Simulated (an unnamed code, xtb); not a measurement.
**Isomers of C4H7FGeO in order of energy**

4 gas-phase structures of C4H7FGeO, from a drawn sample of its isomers (lower ones may exist). Each was relaxed with GFN2-xTB:

A. `F[C@H]1[C@@H]2C[C@H]1[GeH2][O]2`, a singlet
B. `C=[C]1CC[O][Ge@@H]1[F]`, a singlet
C. `CCC1=[C](F)[GeH2][O]1`, a singlet
D. `[F][Ge@@H]1[CH2]C=CO[CH2]1`, a singlet

**Question.** Which do you expect lowest at r2SCAN-D4/def2-SVP//GFN2-xTB, and how would the others follow?

**Answer.** Calculated order at r2SCAN-D4/def2-SVP//GFN2-xTB: B (0.000), D (0.646), A (1.656), C (1.961) eV.

Energies above the lowest of each column, in eV; the last columns are at r2SCAN-D4/def2-SVP geometries and were run for some of them only (a dash: not run or not comparable):

```
structure  GFN2-xTB  HF/STO-3G  r2SCAN-D4/def2-SVP//GFN2-xTB  r2SCAN-D4/def2-SVP  CCSD(T)/def2-SVP + ΔMP2/def2-TZVPP
        B     0.000      0.000                         0.000               0.000                               0.000
        D     0.676      0.307                         0.646               0.621                               0.826
        A     0.980      0.064                         1.656               1.629                               1.825
        C     1.710      0.957                         1.961                   –                                   –
```

Every level run on B puts it lowest or level with the lowest. Flexible structures stand in one conformer each, not always the lowest. Frequencies (GFN2-xTB) were run for A, B, D alone. ΔMP2 is the change of the MP2 energy from the smaller to the larger basis.

Over these structures GFN2-xTB departs from r2SCAN-D4/def2-SVP//GFN2-xTB by 0.239 eV on average once a common shift is removed. The r2SCAN-D4/def2-SVP//GFN2-xTB energy: about 2.2 s on a shared host (unnamed code).

Hardware for the timed runs behind this: 4 threads of Arm Neoverse V1. The machines were shared with other jobs. The unnamed code was a development build.
